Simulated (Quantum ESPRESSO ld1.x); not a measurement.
ld1.x (Quantum ESPRESSO 7.5) input

```
 &input
    zed=100.0,
    iswitch=1,
    rel=2,
    dft='BLYP',
    config='[Rn] 5f10 7s0 6d0',
    rel_dist='average',
    verbosity='high',
    lsmall=.true.,
    prefix='ld1',
    max_out_wfc=37,
    file_charge='ld1.rho',
 /
```

Command: `OMP_NUM_THREADS=1 ld1.x < ld1.in > ld1.out`

It prints (banner and zero overlaps left out):

```
     Program LD1 v.7.5 starts

     --------------------------- All-electron run ----------------------------

     dirac relativistic calculation

     atomic number is100.00
     dft =BLYP   lsd =0 sic =0 latt =0  beta=0.20 tr2=1.0E-14
     Exchange-correlation= BLYP
                           (   1   3   1   3   0   0   0)
     mesh =2153 r(mesh) = 100.56757 a.u. xmin = -8.00 dx = 0.00800
     1 Ry =  13.60569312 eV, c = 137.03599908

     n l j   nl                  e(Ry)          e(Ha)          e(eV)
     Spin orbit split results
     1 0 0.5 1S 1( 2.00)  -10482.860762765   -5241.430381383-142626.5865893
     2 0 0.5 2S 1( 2.00)   -2025.374802715   -1012.687401358 -27556.6280248
     2 1 0.5 2P 1( 2.00)   -1956.949697549    -978.474848774 -26625.6570420
     2 1 1.5 2P 1( 4.00)   -1526.424078182    -763.212039091 -20768.0575833
     3 0 0.5 3S 1( 2.00)    -526.956661384    -263.478330692  -7169.6106239
     3 1 0.5 3P 1( 2.00)    -496.101453731    -248.050726865  -6749.8041373
     3 1 1.5 3P 1( 4.00)    -394.727109279    -197.363554640  -5370.5359162
     4 0 0.5 4S 1( 2.00)    -143.050755381     -71.525377690  -1946.3046787
     4 1 0.5 4P 1( 2.00)    -128.865831007     -64.432915503  -1753.3089507
     4 1 1.5 4P 1( 4.00)    -101.341850588     -50.670925294  -1378.8261196
     3 2 1.5 3D 1( 4.00)    -348.023210049    -174.011605025  -4735.0969956
     3 2 2.5 3D 1( 6.00)    -328.588239229    -164.294119615  -4470.6707468
     5 0 0.5 5S 1( 2.00)     -35.562500940     -17.781250470   -483.8524745
     5 1 0.5 5P 1( 2.00)     -29.730299902     -14.865149951   -404.5013369
     5 1 1.5 5P 1( 4.00)     -22.576114646     -11.288057323   -307.1636878
     4 2 1.5 4D 1( 4.00)     -79.468108688     -39.734054344  -1081.2186999
     4 2 2.5 4D 1( 6.00)     -74.593268830     -37.296634415  -1014.8931247
     6 0 0.5 6S 1( 2.00)      -7.690978532      -3.845489266   -104.6410937
     5 2 1.5 5D 1( 4.00)     -14.159344619      -7.079672309   -192.6476977
     5 2 2.5 5D 1( 6.00)     -13.097473215      -6.548736607   -178.2002012
     4 3 2.5 4F 1( 6.00)     -45.768233088     -22.884116544   -622.7085342
     4 3 3.5 4F 1( 8.00)     -44.414077094     -22.207038547   -604.2843033
     6 1 0.5 6P 1( 2.00)      -5.892735342      -2.946367671    -80.1747487
     6 1 1.5 6P 1( 4.00)      -4.659699488      -2.329849744    -63.3984413
     5 3 2.5 5F 1( 4.29)      -3.829090382      -1.914545191    -52.0974287
     5 3 3.5 5F 1( 5.71)      -3.667163630      -1.833581815    -49.8943030
     7 0 0.5 7S 1( 0.00)      -2.542553848      -1.271276924    -34.5932074
     6 2 1.5 6D 1( 0.00)      -2.655360023      -1.327680012    -36.1280136
     6 2 2.5 6D 1( 0.00)      -2.550009020      -1.275004510    -34.6946402
     Averaged results
     1 0     1S 1( 2.00)  -10482.860762765   -5241.430381383-142626.5865893
     2 0     2S 1( 2.00)   -2025.374802715   -1012.687401358 -27556.6280248
     2 1     2P 1( 6.00)   -1669.932617971    -834.966308985 -22720.5907362
     3 0     3S 1( 2.00)    -526.956661384    -263.478330692  -7169.6106239
     3 1     3P 1( 6.00)    -428.518557430    -214.259278715  -5830.2919899
     4 0     4S 1( 2.00)    -143.050755381     -71.525377690  -1946.3046787
     4 1     4P 1( 6.00)    -110.516510728     -55.258255364  -1503.6537300
     3 2     3D 1(10.00)    -336.362227557    -168.181113779  -4576.4412463
     5 0     5S 1( 2.00)     -35.562500940     -17.781250470   -483.8524745
     5 1     5P 1( 6.00)     -24.960843064     -12.480421532   -339.6095708
     4 2     4D 1(10.00)     -76.543204774     -38.271602387  -1041.4233548
     6 0     6S 1( 2.00)      -7.690978532      -3.845489266   -104.6410937
     5 2     5D 1(10.00)     -13.522221776      -6.761110888   -183.9791998
     4 3     4F 1(14.00)     -44.994429663     -22.497214832   -612.1804022
     6 1     6P 1( 6.00)      -5.070711439      -2.535355720    -68.9905438
     5 3     5F 1(10.00)      -3.736560809      -1.868280405    -50.8384997
     7 0     7S 1( 0.00)      -2.542553848      -1.271276924    -34.5932074
     6 2     6D 1( 0.00)      -2.592149421      -1.296074711    -35.2679896

     final scf error:  6.3E-15 reached in  48 iterations

     Etot =  -69842.846822 Ry,  -34921.423411 Ha, -950260.340693 eV

     Ekin =   90600.729703 Ry,   45300.364852 Ha, 1232685.725064 eV
     Encl = -184698.951500 Ry,  -92349.475750 Ha,-2512957.254253 eV
     Eh   =   25378.166935 Ry,   12689.083468 Ha,  345287.551348 eV
     Exc  =   -1122.791960 Ry,    -561.395980 Ha,  -15276.362852 eV

     normalization and overlap integrals

     s(1S/1S) =  1.000000  <r> =   0.0120  <r2> =    0.0002  r(max) =   0.0069
     LC norm =  0.84389335 + SC norm =  0.15610665 =  1.00000000
     s(2S/2S) =  1.000000  <r> =   0.0494  <r2> =    0.0030  r(max) =   0.0422
     LC norm =  0.96258137 + SC norm =  0.03741863 =  1.00000000
     s(2P/2P) =  1.000000  <r> =   0.0395  <r2> =    0.0020  r(max) =   0.0302
     LC norm =  0.96246430 + SC norm =  0.03753570 =  1.00000000
     s(2P/2P) =  1.000000  <r> =   0.0509  <r2> =    0.0032  r(max) =   0.0396
     LC norm =  0.96950749 + SC norm =  0.03049251 =  1.00000000
     s(3S/3S) =  1.000000  <r> =   0.1292  <r2> =    0.0193  r(max) =   0.1204
     LC norm =  0.98701640 + SC norm =  0.01298360 =  1.00000000
     s(3P/3P) =  1.000000  <r> =   0.1208  <r2> =    0.0172  r(max) =   0.1111
     LC norm =  0.98706648 + SC norm =  0.01293352 =  1.00000000
     s(3P/3P) =  1.000000  <r> =   0.1412  <r2> =    0.0232  r(max) =   0.1304
     LC norm =  0.98915125 + SC norm =  0.01084875 =  1.00000000
     s(4S/4S) =  1.000000  <r> =   0.2788  <r2> =    0.0879  r(max) =   0.2679
     LC norm =  0.99513486 + SC norm =  0.00486514 =  1.00000000
     s(4P/4P) =  1.000000  <r> =   0.2759  <r2> =    0.0869  r(max) =   0.2636
     LC norm =  0.99524432 + SC norm =  0.00475568 =  1.00000000
     s(4P/4P) =  1.000000  <r> =   0.3148  <r2> =    0.1126  r(max) =   0.2996
     LC norm =  0.99604638 + SC norm =  0.00395362 =  1.00000000
     s(3D/3D) =  1.000000  <r> =   0.1211  <r2> =    0.0172  r(max) =   0.1001
     LC norm =  0.98925316 + SC norm =  0.01074684 =  1.00000000
     s(3D/3D) =  1.000000  <r> =   0.1270  <r2> =    0.0188  r(max) =   0.1051
     LC norm =  0.98974149 + SC norm =  0.01025851 =  1.00000000
     s(5S/5S) =  1.000000  <r> =   0.5662  <r2> =    0.3587  r(max) =   0.5416
     LC norm =  0.99830649 + SC norm =  0.00169351 =  1.00000000
     s(5P/5P) =  1.000000  <r> =   0.5835  <r2> =    0.3826  r(max) =   0.5548
     LC norm =  0.99841377 + SC norm =  0.00158623 =  1.00000000
     s(5P/5P) =  1.000000  <r> =   0.6646  <r2> =    0.4959  r(max) =   0.6305
     LC norm =  0.99871600 + SC norm =  0.00128400 =  1.00000000
     s(4D/4D) =  1.000000  <r> =   0.3084  <r2> =    0.1096  r(max) =   0.2856
     LC norm =  0.99626385 + SC norm =  0.00373615 =  1.00000000
     s(4D/4D) =  1.000000  <r> =   0.3195  <r2> =    0.1174  r(max) =   0.2973
     LC norm =  0.99644700 + SC norm =  0.00355300 =  1.00000000
     s(6S/6S) =  1.000000  <r> =   1.2240  <r2> =    1.6711  r(max) =   1.1307
     LC norm =  0.99956962 + SC norm =  0.00043038 =  1.00000000
     s(5D/5D) =  1.000000  <r> =   0.7250  <r2> =    0.5967  r(max) =   0.6669
     LC norm =  0.99893278 + SC norm =  0.00106722 =  1.00000000
     s(5D/5D) =  1.000000  <r> =   0.7523  <r2> =    0.6424  r(max) =   0.6885
     LC norm =  0.99899860 + SC norm =  0.00100140 =  1.00000000
     s(4F/4F) =  1.000000  <r> =   0.3022  <r2> =    0.1062  r(max) =   0.2473
     LC norm =  0.99678978 + SC norm =  0.00321022 =  1.00000000
     s(4F/4F) =  1.000000  <r> =   0.3075  <r2> =    0.1098  r(max) =   0.2513
     LC norm =  0.99686539 + SC norm =  0.00313461 =  1.00000000
     s(6P/6P) =  1.000000  <r> =   1.3448  <r2> =    2.0262  r(max) =   1.2151
     LC norm =  0.99964607 + SC norm =  0.00035393 =  1.00000000
     s(6P/6P) =  1.000000  <r> =   1.5730  <r2> =    2.7691  r(max) =   1.4146
     LC norm =  0.99974155 + SC norm =  0.00025845 =  1.00000000
     s(5F/5F) =  1.000000  <r> =   1.0140  <r2> =    1.2265  r(max) =   0.8080
     LC norm =  0.99942683 + SC norm =  0.00057317 =  1.00000000
     s(5F/5F) =  1.000000  <r> =   1.0405  <r2> =    1.2934  r(max) =   0.8211
     LC norm =  0.99945217 + SC norm =  0.00054783 =  1.00000000
     s(7S/7S) =  1.000000  <r> =   2.7312  <r2> =    8.2455  r(max) =   2.5570
     LC norm =  0.99990526 + SC norm =  0.00009474 =  1.00000000
     s(6D/6D) =  1.000000  <r> =   2.0805  <r2> =    4.8871  r(max) =   1.7983
     LC norm =  0.99985827 + SC norm =  0.00014173 =  1.00000000
     s(6D/6D) =  1.000000  <r> =   2.1642  <r2> =    5.2802  r(max) =   1.8717
     LC norm =  0.99986920 + SC norm =  0.00013080 =  1.00000000

     LC charge = 95.07032134 + SC charge =  0.92967866 = 96.00000000

     ------------------------ End of All-electron run ------------------------
```

Run on one thread of a shared host, so times are rough (Intel(R) Xeon(R) Processor @ 2.60GHz): 1.1 s of CPU time, 1.2 s wall, 48 iterations on 2153 mesh points.
